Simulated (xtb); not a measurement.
Someone meant to run xtb 6.7.1 with GFN2-xTB on Cl₃Pb (SMILES [Cl][Pb-]([Cl])[Cl]), charge -1, singlet, geometry from GFN2-xTB (such geometries of metal compounds can be far from the true shape), atoms displaced at random by about 0.06 Å a coordinate.

Here is a job for xtb.
```
$ xtb mol.xyz --gfn 2 --chrg -1 --uhf 0 --ohess --alpb accetonitrile --json

# file mol.xyz
4

Pb    -0.08403099    -0.01914365     0.41212269
Cl     2.36498054    -0.62211887    -0.69718556
Cl    -0.73704986     2.18600805    -0.67925094
Cl    -1.53633923    -1.71560841    -0.64818163
```

It wrote (shortened):

```
   ID    Z sym.   atoms
    1   82 Pb     1
    2   17 Cl     2-4

           -------------------------------------------------
          |                Calculation Setup                |
           -------------------------------------------------

########################################################################
[ERROR] Program stopped due to fatal error
-2- Could not setup defaults
-1- solv_model_loadInternalParam: solvent: 'accetonitrile' is not parametrized
########################################################################
```

Question: What went wrong, and how is it mended?

Answer: The solvent name is misspelt. The program stops before any SCF cycle: `-1- solv_model_loadInternalParam: solvent: 'accetonitrile' is not parametrized`. Mend: a solvent from the ALPB list, or none as in the mended run.
```diff
-$ xtb mol.xyz --gfn 2 --chrg -1 --uhf 0 --ohess --alpb accetonitrile --json
+$ xtb mol.xyz --gfn 2 --chrg -1 --uhf 0 --ohess --json
```
The mended run converges to -16.36757 Eh.
